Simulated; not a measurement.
C₂H₅FTe, SMILES `CC(F)[TeH]`, 9 atoms. Charge 0, multiplicity 1. Correlated methods include outer-core shells of Te, which these sets cover unevenly. Te: def2 effective core potential. All runs use 4 threads of a server CPU on a shared host. Correlated methods freeze the cores.

Problem. Give the basis size and wall time and peak host memory of each of these runs. RKS BLYP-D4/def2-TZVPP energy; RKS B3LYP-D4/def2-TZVPP energy and forces; RKS PBE-D4/def2-TZVPP energy and forces; RKS PBE0-D4/def2-QZVPP energy; RHF-MP2/def2-QZVPP energy; RKS r2SCAN0-D4/def2-TZVPP energy; RKS PBE0-D4/def2-TZVP relaxation (10 steps); RKS PBE0-D4/def2-TZVP frequencies; RKS ωB97M-V/def2-SVP energy; RKS ωB97M-V/def2-QZVPP energy; direct RPA on PBE orbitals/def2-TZVPP energy; RKS PBE0-D4/def2-SVP energy. (An estimate is asked.)

Solution. The program gave: Other jobs shared the machine, so times are rough.

```json
{"level": "RKS PBE0-D4/def2-SVP", "job": "energy", "functions": "93", "wall time": "1.5 s", "peak host memory (GiB)": "0.19"}
{"level": "RKS BLYP-D4/def2-TZVPP", "job": "energy", "functions": "213", "wall time": "2 s", "peak host memory (GiB)": "0.25"}
{"level": "RKS PBE-D4/def2-TZVPP", "job": "energy and forces", "functions": "213", "wall time": "2.6 s", "peak host memory (GiB)": "0.25"}
{"level": "RKS B3LYP-D4/def2-TZVPP", "job": "energy and forces", "functions": "213", "wall time": "3.9 s", "peak host memory (GiB)": "0.51"}
{"level": "RKS r2SCAN0-D4/def2-TZVPP", "job": "energy", "functions": "213", "wall time": "3.9 s", "peak host memory (GiB)": "0.49"}
{"level": "RKS ωB97M-V/def2-SVP", "job": "energy", "functions": "93", "wall time": "4.6 s", "peak host memory (GiB)": "0.28"}
{"level": "direct RPA on PBE orbitals/def2-TZVPP", "job": "energy", "functions": "213", "wall time": "6 s", "peak host memory (GiB)": "0.52"}
{"level": "RKS PBE0-D4/def2-QZVPP", "job": "energy", "functions": "403", "wall time": "7.5 s", "peak host memory (GiB)": "1.2"}
{"level": "RKS ωB97M-V/def2-QZVPP", "job": "energy", "functions": "403", "wall time": "16 s", "peak host memory (GiB)": "1.5"}
{"level": "RHF-MP2/def2-QZVPP", "job": "energy", "functions": "403", "wall time": "18 s", "peak host memory (GiB)": "2.1"}
{"level": "RKS PBE0-D4/def2-TZVP", "job": "relaxation (10 steps)", "functions": "173", "wall time": "33 s", "peak host memory (GiB)": "0.43"}
{"level": "RKS PBE0-D4/def2-TZVP", "job": "frequencies", "functions": "173", "wall time": "2.1 min", "peak host memory (GiB)": "0.43"}
```

B3LYP here is the variant with VWN-RPA as its local correlation; programs differ in this.

Hardware used for the timed runs behind this: 4 threads of virtual AMD Turin. The machines were shared, and the program was a development build.
